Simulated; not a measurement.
Values are calculated unless marked as measured or tabulated.
Species: the thallium ion Tl4+. Configuration: [Kr] 4d10 4f14 5s2 5p5.75 5d9 5f0.25 (fractional occupations, a model configuration). Level of theory: Dirac Kohn-Sham, PBE, spin-unpolarised, spherical densities, finite nucleus; open shells fill j = l - 1/2 first; Fermi nuclear charge, rms radius 5.4759 fm (a radial shooting solver on a logarithmic mesh with Libxc functionals).

Unscreened Slater integrals over Kohn-Sham orbitals (cm^-1). Large and small components are both included. Empty in this configuration: 6s1/2.

integral          value
F0(5f5/2,5f5/2)   67325
F2(5f5/2,5f5/2)   34250
F4(5f5/2,5f5/2)   22105
F0(5f5/2,5d5/2)   85435
F2(5f5/2,5d5/2)   29104
F4(5f5/2,5d5/2)   15912
G1(5f5/2,5d5/2)   26538
G3(5f5/2,5d5/2)   15858
G5(5f5/2,5d5/2)   11085
F0(5f5/2,5d3/2)   85732
F2(5f5/2,5d3/2)   28314
G1(5f5/2,5d3/2)   25047
G3(5f5/2,5d3/2)   14978
F0(5f5/2,5p3/2)   87460
F2(5f5/2,5p3/2)   22631
G2(5f5/2,5p3/2)   11027
G4(5f5/2,5p3/2)  7372.1
F0(5f5/2,6s1/2)   77903
G3(5f5/2,6s1/2)   27016
F0(5d5/2,5d5/2)  151670
F2(5d5/2,5d5/2)   79944
F4(5d5/2,5d5/2)   53556
F0(5d5/2,5d3/2)  153870
F2(5d5/2,5d3/2)   81027
G2(5d5/2,5d3/2)   80904
G4(5d5/2,5d3/2)   54218
F0(5d5/2,5p3/2)  168130
F2(5d5/2,5p3/2)   85886
G1(5d5/2,5p3/2)  105550
G3(5d5/2,5p3/2)   65798
F0(5d5/2,6s1/2)  111480
G2(5d5/2,6s1/2)   25443
F0(5d3/2,5d3/2)  156200
F2(5d3/2,5d3/2)   82302
F0(5d3/2,5p3/2)  171310
F2(5d3/2,5p3/2)   88463
G1(5d3/2,5p3/2)  110220
G3(5d3/2,5p3/2)   68725
F0(5d3/2,6s1/2)  112170
G2(5d3/2,6s1/2)   23515
F0(5p3/2,5p3/2)  192650
F2(5p3/2,5p3/2)  104050
F0(5p3/2,6s1/2)  116400
G1(5p3/2,6s1/2)   10926
F0(6s1/2,6s1/2)   95907

The calculation behind this took 0.2 s (wall time) on one thread (processor not recorded).
